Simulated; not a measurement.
Values are calculated unless marked as measured or tabulated.
Species: the einsteinium ion Es2+. Configuration: [Rn] 5f11 (the NIST ground configuration).

Level of theory: scalar-relativistic Kohn-Sham, PBEsol, spin-polarised, spherical densities, finite nucleus; open shells are filled with parallel spins first (spin-orbit coupling, left out, can overturn this in heavy ions); Fermi nuclear charge, rms radius 5.85 fm (estimated from 0.836 A^(1/3) + 0.57 fm) (a radial shooting solver on a logarithmic mesh with Libxc functionals).

Energy parts (Ry):
| part | energy |
|---|---|
| total | -67572.0341 |
| kinetic | 82101.9588 |
| electron-nucleus | -173408.3822 |
| Hartree | 24798.4303 |
| exchange-correlation | -1064.0410 |

Orbitals (lengths in bohr, moments of r in powers of bohr; <r^-3> diverges for s and p1/2; r(90%) holds 90 % of the orbital's charge):
| orbital | occ. | eigenvalue (Ry) | <1/r> | r(90%) | <r^-3> |
|---|---|---|---|---|---|
| 1s up | 1 | -10213.24 | 140.8 | 0.0228 | - |
| 1s down | 1 | -10213.24 | 140.8 | 0.0228 | - |
| 2s up | 1 | -1966.406 | 33.24 | 0.0802 | - |
| 2s down | 1 | -1966.405 | 33.24 | 0.0802 | - |
| 2p up | 3 | -1588.628 | 26.56 | 0.0799 | 65300 |
| 2p down | 3 | -1588.627 | 26.56 | 0.0799 | 65300 |
| 3s up | 1 | -508.6537 | 12.16 | 0.195 | - |
| 3s down | 1 | -508.6244 | 12.16 | 0.195 | - |
| 3p up | 3 | -405.5262 | 10.31 | 0.207 | 16310 |
| 3p down | 3 | -405.4952 | 10.31 | 0.207 | 16310 |
| 3d up | 5 | -325.8136 | 9.473 | 0.195 | 1685 |
| 3d down | 5 | -325.7887 | 9.473 | 0.195 | 1685 |
| 4s up | 1 | -135.6502 | 5.331 | 0.406 | - |
| 4s down | 1 | -135.6305 | 5.330 | 0.406 | - |
| 4p up | 3 | -102.0567 | 4.592 | 0.446 | 4458 |
| 4p down | 3 | -102.0396 | 4.592 | 0.446 | 4457 |
| 4d up | 5 | -71.70694 | 4.143 | 0.472 | 425.9 |
| 4d down | 5 | -71.68789 | 4.143 | 0.472 | 425.9 |
| 4f up | 7 | -40.81148 | 3.805 | 0.476 | 97.99 |
| 4f down | 7 | -40.78255 | 3.805 | 0.476 | 97.99 |
| 5s up | 1 | -31.84753 | 2.462 | 0.814 | - |
| 5s down | 1 | -31.75850 | 2.465 | 0.814 | - |
| 5p up | 3 | -21.10769 | 2.095 | 0.931 | 1141 |
| 5p down | 3 | -20.99558 | 2.098 | 0.930 | 1145 |
| 5d up | 5 | -10.78215 | 1.757 | 1.10 | 91.18 |
| 5d down | 5 | -10.65279 | 1.759 | 1.10 | 91.52 |
| 5f up | 7 | -1.45623 | 1.183 | 1.83 | 10.59 |
| 5f down | 4 | -1.33375 | 1.171 | 1.88 | 10.43 |
| 6s up | 1 | -5.38782 | 1.041 | 1.81 | - |
| 6s down | 1 | -5.27432 | 1.036 | 1.82 | - |
| 6p up | 3 | -2.91243 | 0.8002 | 2.34 | 170.5 |
| 6p down | 3 | -2.83237 | 0.7923 | 2.36 | 166.0 |

The highest occupied level is 5f down at -18.147 eV. Summed over all electrons, <r^2> = 53.24 bohr^2, which gives a Langevin (diamagnetic) susceptibility term of -42.2 x 10^-6 cm^3/mol.

The run behind this took 0.36 s on one thread (processor not recorded).
